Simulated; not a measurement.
As V, 29 electrons, occupied as [Ar] 3d10 4s1 (the NIST ground configuration).

Method: scalar-relativistic Kohn-Sham, PBE, spin-polarised, spherical densities, finite nucleus; open shells are filled with parallel spins first; Fermi nuclear charge, rms radius 4.0968 fm; computed with a radial shooting solver on a logarithmic mesh with Libxc functionals.

Energy parts (hartree):
part                       energy
total                 -2256.93266
kinetic                2300.49636
electron-nucleus      -5386.39788
Hartree                 911.30368
exchange-correlation    -82.33482

Orbitals (lengths in bohr, moments of r in powers of bohr; r(90%) holds 90 % of the orbital's charge):
1s up: occ. 1; eigenvalue (hartree) -432.5740; <1/r> 33.47; r(90%) 0.0813
1s down: occ. 1; eigenvalue (hartree) -432.5702; <1/r> 33.47; r(90%) 0.0813
2s up: occ. 1; eigenvalue (hartree) -56.49679; <1/r> 7.369; r(90%) 0.314
2s down: occ. 1; eigenvalue (hartree) -56.49484; <1/r> 7.369; r(90%) 0.314
2p up: occ. 3; eigenvalue (hartree) -49.77226; <1/r> 7.221; r(90%) 0.289
2p down: occ. 3; eigenvalue (hartree) -49.77002; <1/r> 7.221; r(90%) 0.289
3s up: occ. 1; eigenvalue (hartree) -8.84311; <1/r> 2.386; r(90%) 0.893
3s down: occ. 1; eigenvalue (hartree) -8.83699; <1/r> 2.387; r(90%) 0.892
3p up: occ. 3; eigenvalue (hartree) -6.76140; <1/r> 2.234; r(90%) 0.945
3p down: occ. 3; eigenvalue (hartree) -6.75406; <1/r> 2.236; r(90%) 0.943
3d up: occ. 5; eigenvalue (hartree) -3.33425; <1/r> 1.921; r(90%) 1.12
3d down: occ. 5; eigenvalue (hartree) -3.32267; <1/r> 1.929; r(90%) 1.11
4s up: occ. 1; eigenvalue (hartree) -2.12286; <1/r> 0.7915; r(90%) 2.43
4s down: occ. 0; eigenvalue (hartree) -2.05830; <1/r> 0.7955; r(90%) 2.42
4p up: occ. 0; eigenvalue (hartree) -1.66469; <1/r> 0.6923; r(90%) 2.77
4p down: occ. 0; eigenvalue (hartree) -1.59710; <1/r> 0.6961; r(90%) 2.76
4d up: occ. 0; eigenvalue (hartree) -1.03080; <1/r> 0.5206; r(90%) 3.71
5s up: occ. 0; eigenvalue (hartree) -0.92233; <1/r> 0.3906; r(90%) 4.86

The highest occupied level is 4s up at -57.766 eV. Summed over all electrons, <r^2> = 12.54 bohr^2, which gives a Langevin (diamagnetic) susceptibility term of -9.93 x 10^-6 cm^3/mol. The electron density at the nucleus is 3.599e+04 e/bohr^3 (large components only). Spin moment in Bohr magnetons: 1. For comparison, the ionisation energy in NIST's Atomic Spectra Database is 62.8 eV (measured). In exact Kohn-Sham theory the highest level is minus the ionisation energy, but local and semilocal functionals leave it too shallow, through self-interaction and a potential that decays too fast; potentials with the right tail come closer. The spin density at the nucleus is 32.93 e/bohr^3 (1s 0.20, 2s 0.10, 3s -0.21, 4s 32.84). The density falls to 0.001 e/bohr^3 at r = 2.83 bohr.

Time and hardware: the run behind this took 0.19 s on one thread (processor not recorded).
